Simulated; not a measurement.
Excited configurations of neutral uranium: one electron is placed in a higher orbital outside [Rn] 5f3 7s2. The ground configuration is [Rn] 5f3 6d1 7s2. All-electron calculation, scalar-relativistic Kohn-Sham, PBE, spin-unpolarised, spherical densities, finite nucleus; Fermi nuclear charge, rms radius 5.8571 fm. Program: a radial shooting solver on a logarithmic mesh with Libxc functionals. Excitation = E - E(ground); binding = E(ion) - E, where the ion is the core of charge +1; n* = 1/sqrt(2 binding) in atomic units, and the quantum defect is n - n*.

| outer orbital | excitation (eV) | binding (eV) | n* | quantum defect | eigenvalue (eV) | <r> (bohr) |
|---|---|---|---|---|---|---|
| 6f | 4.468 | 0.938 | 3.809 | 2.191 | -0.423 | 16.51 |
| 7p | 1.597 | 3.808 | 1.890 | 5.110 | -1.961 | 5.535 |
| 7d | 3.891 | 1.514 | 2.998 | 4.002 | -0.722 | 11.33 |
| 7f | 4.740 | 0.666 | 4.521 | 2.479 | -0.366 | 27.65 |

The Delta-SCF ionisation energy is 5.405 eV (NIST Atomic Spectra Database: 6.194 eV, measured). Self-interaction in the functional shifts the binding energies and quantum defects, so they are the method's values and not measured ones. Spin polarisation and multiplet splitting are left out, so open shells lie too high by an amount that depends on their filling. Spin-orbit splitting is averaged out at the scalar-relativistic level.

Beside tabulated values, note that spin-unpolarised runs miss the spin-polarisation part of the exchange energy of open shells, and scalar-relativistic runs lack spin-orbit coupling.

Run times: 6 timed runs behind this took 0.17 to 0.26 s of wall time each (median 0.18 s), on one thread (processor not recorded).
